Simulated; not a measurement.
Question: Ac3+, 86 electrons, occupied as [Hg] 6p5 6f1 (not the ground configuration). All-electron calculation, scalar-relativistic Kohn-Sham, r2SCAN, spin-unpolarised, spherical densities, finite nucleus; meta-GGA in the generalised Kohn-Sham scheme; Fermi nuclear charge, rms radius 5.6697 fm. Program: a radial shooting solver on a logarithmic mesh with Libxc functionals. Some entries of the table are withheld. Estimate them.

orbital  occ.  eigenvalue (eV)  <1/r> (bohr^-1)
1s          2        -107143.3            115.7
2s          2        -19839.22            27.27
2p          6        -16670.49            23.16
3s          2        -4983.467            10.09
3p          6        -4092.608            8.917
3d         10        -3276.282            8.295
4s          2        -1268.576              (1)
4p          6        -976.0588              (2)
4d         10        -665.9802            3.508
4f         14        -332.9589            3.153
5s          2        -295.8026            1.934
5p          6              (3)            1.676
5d         10        -110.4977              (4)
6s          2         -69.1009              (5)
6p          5         -47.0988           0.6861
6f          1         -10.5382           0.2463

Answer: 
(1) 4s <1/r> (bohr^-1): 4.380
(2) 4p <1/r> (bohr^-1): 3.888
(3) 5p eigenvalue (eV): -207.6324
(4) 5d <1/r> (bohr^-1): 1.375
(5) 6s <1/r> (bohr^-1): 0.8302

Timing: the run behind this took 0.11 s on one thread (processor not recorded).
